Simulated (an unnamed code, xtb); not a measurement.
C6H8ClN: 4 structures ranked

4 gas-phase structures of C6H8ClN, from a drawn sample of its isomers (lower ones may exist). Each was relaxed with GFN2-xTB:

A. `N#C[C@@H]1CC[C@@H](Cl)C1`, a singlet
B. `C=N[C@@H]1CC=C(Cl)C1`, a singlet
C. `C[C@]1(C#N)C[C@H](Cl)C1`, a singlet
D. `Cc1cc(Cl)cn1C`, a singlet

Make a reasoned guess at their ranking by r2SCAN-D4/def2-SVP single-point energy.

Calculated order at r2SCAN-D4/def2-SVP: D (0.0), A (16.0), C (95.5), B (114.5) kJ/mol. CCSD(T)/def2-SVP + ΔMP2/def2-TZVPP after further relaxation puts A lowest instead.

Energies above the lowest of each column, in kJ/mol; the last columns are at B3LYP-D3(BJ)/def2-SVP geometries and were run for some of them only (a dash: not run or not comparable):

| structure | GFN2-xTB | HF/STO-3G | r2SCAN-D4/def2-SVP | B3LYP-D3(BJ)/def2-SVP | CCSD(T)/def2-SVP + ΔMP2/def2-TZVPP |
| --- | --- | --- | --- | --- | --- |
| D | 0.0 | 111.2 | 0.0 | 0.0 | 35.1 |
| A | 86.7 | 0.0 | 16.0 | 5.9 | 0.0 |
| C | 143.3 | 91.3 | 95.5 | 81.1 | 74.5 |
| B | 141.0 | 208.1 | 114.5 | – | – |

CCSD(T)/def2-SVP + ΔMP2/def2-TZVPP puts A lowest of those it was run on; GFN2-xTB picks D, r2SCAN-D4/def2-SVP picks D, B3LYP-D3(BJ)/def2-SVP picks D. CCSD(T)/def2-SVP + ΔMP2/def2-TZVPP orders those it was run on as A (0.0), D (35.1), C (74.5) kJ/mol. Flexible structures stand in one conformer each, not always the lowest. Frequencies (GFN2-xTB) were run for A, C, D alone. ΔMP2 is the change of the MP2 energy from the smaller to the larger basis.

Over these structures GFN2-xTB departs from r2SCAN-D4/def2-SVP by 23.0 kJ/mol on average once a common shift is removed. The r2SCAN-D4/def2-SVP energy: about 2.6 s on a shared host (unnamed code).

Hardware used for the timed runs behind this: 2 threads of Intel Xeon Platinum 8488C (Sapphire Rapids). The machines were shared, and the unnamed code was a development build.
